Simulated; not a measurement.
`[GeH3][CH]1BOB1` and `B1CBO1` differ in one atom or group.

PBE0-D4/def2-TZVP geometries, multiplicity 1.

Scalar relativity is left out up to krypton.

| property | `[GeH3][CH]1BOB1` |
| --- | --- |
| HOMO–LUMO gap (B3LYP/def2-TZVPP) / eV | 6.84 |
| LUMO energy (PBE/def2-TZVPP) / eV | -1.82 |
| zero-point energy (PBE0-D4/def2-TZVP) / kJ/mol | 184.5 |
| ideal-gas entropy at 298 K and 1 bar (rigid rotor, harmonic PBE0-D4/def2-TZVP) / J/(mol·K) | 339 |
| HOMO energy (PBE0/def2-TZVPP) / eV | -8.11 |
| HOMO–LUMO gap (PBE0/def2-TZVPP) / eV | 7.27 |

Task: Give the same properties after the change, and the shifts. (Estimate.)

Result: The calculation gave: 
```tsv
property	`B1CBO1`	shift
HOMO–LUMO gap (B3LYP/def2-TZVPP) / eV	7.09	0.25
LUMO energy (PBE/def2-TZVPP) / eV	-1.68	0.14
zero-point energy (PBE0-D4/def2-TZVP) / kJ/mol	146.5	-38.0
ideal-gas entropy at 298 K and 1 bar (rigid rotor, harmonic PBE0-D4/def2-TZVP) / J/(mol·K)	269	-70
HOMO energy (PBE0/def2-TZVPP) / eV	-8.18	-0.07
HOMO–LUMO gap (PBE0/def2-TZVPP) / eV	7.54	0.27
```

With PBE0 the HOMO falls by 0.07 eV and the LUMO rises by 0.20 eV, so the gap widens by about 0.27 eV. PBE moves the HOMO by -0.04 eV and ωB97M-V by -0.12 eV. The zero-point energy changes by -38.0 kJ/mol with -9 modes.

B3LYP here is the variant with VWN-RPA as its local correlation; programs differ in this.

Positive LUMOs are unbound, so they and the gaps depend on the basis.

Wall times of runs on species here (8 to 11 atoms): PBE0-D4/def2-TZVPP single point (2 runs), 1.8 to 2.2 s each; B97M-V/def2-TZVPP single point (2 runs), 4 to 6.5 s each; PBE0-D4/def2-TZVP relaxation (2 runs), 17 to 21 s each; PBE0-D4/def2-TZVP vibrational analysis (2 runs), 45 to 98 s each. They ran on 2 to 4 threads of Arm Neoverse V1 or Intel Xeon 6975P-C. The hosts were shared with other jobs. The program was a development build.
